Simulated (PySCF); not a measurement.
Someone meant to run R2SCAN/6-31G (PySCF) on Cl₄Ti, singlet, at a GFN2-xTB geometry (such geometries of metal compounds can be far from the true shape).

The PySCF input:
```python
from pyscf import gto, scf, dft

mol = gto.Mole()
mol.atom = '''
    Ti   -0.000000   -0.000000   -0.000000
    Cl    1.685986   -0.532548   -1.153627
    Cl    0.612700    0.476490    1.963305
    Cl   -0.945935    1.675824   -0.868235
    Cl   -1.352752   -1.619767    0.058556
'''
mol.basis = '6-31g'
mol.charge = 0
mol.spin = 0
mol.verbose = 4
mol.build()

mf = dft.RKS(mol)
mf.xc = 'r2scan'
mf.grids.level = 0
mf.kernel()
```

Output, abridged:

```
PySCF version 2.14.0

[INPUT] verbose = 4
[INPUT] num. atoms = 5
[INPUT] num. electrons = 90
[INPUT] charge = 0
[INPUT] spin (= nelec alpha-beta = 2S) = 0
[INPUT] symmetry False subgroup None
[INPUT] Mole.unit = angstrom
[INPUT] Symbol           X                Y                Z      unit          X                Y                Z       unit  Magmom
[INPUT]  1 Ti     0.000000000000   0.000000000000   0.000000000000 AA    0.000000000000   0.000000000000   0.000000000000 Bohr   0.0
[INPUT]  2 Cl     1.685986000000  -0.532548000000  -1.153627000000 AA    3.186051789851  -1.006369868185  -2.180039079904 Bohr   0.0
[INPUT]  3 Cl     0.612700000000   0.476490000000   1.963305000000 AA    1.157835196521   0.900435601094   3.710108748989 Bohr   0.0
[INPUT]  4 Cl    -0.945935000000   1.675824000000  -0.868235000000 AA   -1.787558081640   3.166848392973  -1.640726361762 Bohr   0.0
[INPUT]  5 Cl    -1.352752000000  -1.619767000000   0.058556000000 AA   -2.556330794458  -3.060916015608   0.110654802950 Bohr   0.0

nuclear repulsion = 641.143120120541
number of shells = 39
number of NR pGTOs = 274
number of NR cGTOs = 79
basis = 6-31g
ecp = {}

******** <class 'pyscf.dft.rks.RKS'> ********
method = RKS
initial guess = minao
damping factor = 0
level_shift factor = 0
DIIS = <class 'pyscf.scf.diis.CDIIS'>
diis_start_cycle = 1
diis_space = 8
diis_damp = 0
SCF conv_tol = 1e-09
SCF conv_tol_grad = None
SCF max_cycles = 50
direct_scf = True
direct_scf_tol = 1e-13
XC library pyscf.dft.libxc version 7.1.2
    S. Lehtola, C. Steigemann, M. J. T. Oliveira, and M. A. L. Marques,  SoftwareX 7, 1–5 (2018)
XC functionals = r2scan
    J. W. Furness, A. D. Kaplan, J. Ning, J. P. Perdew, and J. Sun,  J. Phys. Chem. Lett. 11, 8208–8215 (2020)
    J. W. Furness, A. D. Kaplan, J. Ning, J. P. Perdew, and J. Sun,  J. Phys. Chem. Lett. 11, 9248–9248 (2020)
    J. W. Furness, A. D. Kaplan, J. Ning, J. P. Perdew, and J. Sun,  J. Phys. Chem. Lett. 11, 8208–8215 (2020)
    J. W. Furness, A. D. Kaplan, J. Ning, J. P. Perdew, and J. Sun,  J. Phys. Chem. Lett. 11, 9248–9248 (2020)
radial grids:
    Treutler-Ahlrichs [JCP 102, 346 (1995); DOI:10.1063/1.469408] (M4) radial grids

becke partition: Becke, JCP 88, 2547 (1988); DOI:10.1063/1.454033
pruning grids: <function nwchem_prune>
grids dens level: 0
symmetrized grids: False
atomic radii adjust function: <function treutler_atomic_radii_adjust>
small_rho_cutoff = 0
Set gradient conv threshold to 3.16228e-05
Initial guess from minao.
tot grids = 8920
init E= -2690.79220940482
  HOMO = -0.368142131570106  LUMO = -0.165781963393886  gap/eV = 5.50650
cycle= 1 E= -2690.21775182992  delta_E= 0.574  |g|= 0.604  |ddm|= 2.76
  HOMO = -0.308067857965998  LUMO = -0.298416339925836  gap/eV = 0.26263
cycle= 2 E= -2681.80751717584  delta_E= 8.41  |g|=  6.7  |ddm|= 3.72
  HOMO = -0.309448377744294  LUMO = -0.208727250526736  gap/eV = 2.74076
cycle= 3 E= -2689.9757405283  delta_E= -8.17  |g|= 1.29  |ddm|= 2.54
  HOMO = -0.321688040137662  LUMO = -0.188379936796626  gap/eV = 3.62750
cycle= 4 E= -2690.29712322531  delta_E= -0.321  |g|= 0.391  |ddm|= 0.556
  HOMO = -0.327315967196432  LUMO = -0.16730847546048  gap/eV = 4.35403
cycle= 5 E= -2690.33420726568  delta_E= -0.0371  |g|= 0.0614  |ddm|= 0.323
  HOMO = -0.328972440583365  LUMO = -0.173705519506853  gap/eV = 4.22503
cycle= 6 E= -2690.33527859021  delta_E= -0.00107  |g|= 0.0047  |ddm|= 0.0548
  HOMO = -0.328827326293257  LUMO = -0.173427297394  gap/eV = 4.22865
cycle= 7 E= -2690.3352834675  delta_E= -4.88e-06  |g|= 0.00265  |ddm|= 0.00834
  HOMO = -0.32888566962766  LUMO = -0.173206723747706  gap/eV = 4.23624
cycle= 8 E= -2690.33528552768  delta_E= -2.06e-06  |g|= 0.00146  |ddm|= 0.00414
  HOMO = -0.328899716261375  LUMO = -0.173319672398192  gap/eV = 4.23355
cycle= 9 E= -2690.33528613464  delta_E= -6.07e-07  |g|= 2.72e-05  |ddm|= 0.00122
  HOMO = -0.328899188800625  LUMO = -0.173320906693504  gap/eV = 4.23350
cycle= 10 E= -2690.33528613484  delta_E= -2.06e-10  |g|= 4.28e-06  |ddm|= 2.06e-05
  HOMO = -0.328899516347876  LUMO = -0.173321950751425  gap/eV = 4.23348
Extra cycle  E= -2690.3352861348  delta_E= 4.46e-11  |g|= 1.47e-05  |ddm|= 1.95e-05
converged SCF energy = -2690.3352861348
```

Q: Diagnose this run.

A: grids.level = 0 is too coarse. The run ends without an error, but with the wrong result: -2690.33529 Eh against -2690.21368 Eh for the correct input (-76.3 kcal/mol). Signs: electrons on the grid 90.011 in place of 90.000. Mend: leave the default.
```diff
 mf.xc = 'r2scan'
-mf.grids.level = 0
 mf.kernel()
```
